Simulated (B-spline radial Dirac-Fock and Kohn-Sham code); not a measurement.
# Muonic X-ray lines of ⁹⁷Tc

Nucleus: ⁹⁷Tc, uniformly charged sphere, rms radius 4.4112 fm (empirical formula).

Model: the Dirac equation of a negative muon with reduced mass in the field of a spherical finite nucleus, with the Uehling potential to all orders; nuclear polarisation, deformation, hyperfine structure, self-energy, higher-order vacuum polarisation, relativistic recoil and electron screening are left out. Program: a radial finite-basis atomic code.

```
    transition  energy (keV)  point nucleus, no QED (keV)
 2p3/2 → 1s1/2          2802                         4023
 2p1/2 → 1s1/2          2775                         3989
 3p3/2 → 1s1/2          3529                         4748
 3d5/2 → 2p3/2         728.6                        728.1
 3d3/2 → 2p1/2         752.6                        759.0
 4f7/2 → 3d5/2         254.8                        253.6
 4f5/2 → 3d3/2         257.4                        256.2
 5g9/2 → 4f7/2         117.6                        117.2
6h11/2 → 5g9/2         63.73                        63.61
```

The 2p fine-structure splitting is 27.22 keV, and 2s lies 168.1 keV above 2p1/2.

Values without a named source are computed, but for edge energies of neutral atoms, which are taken from tables.
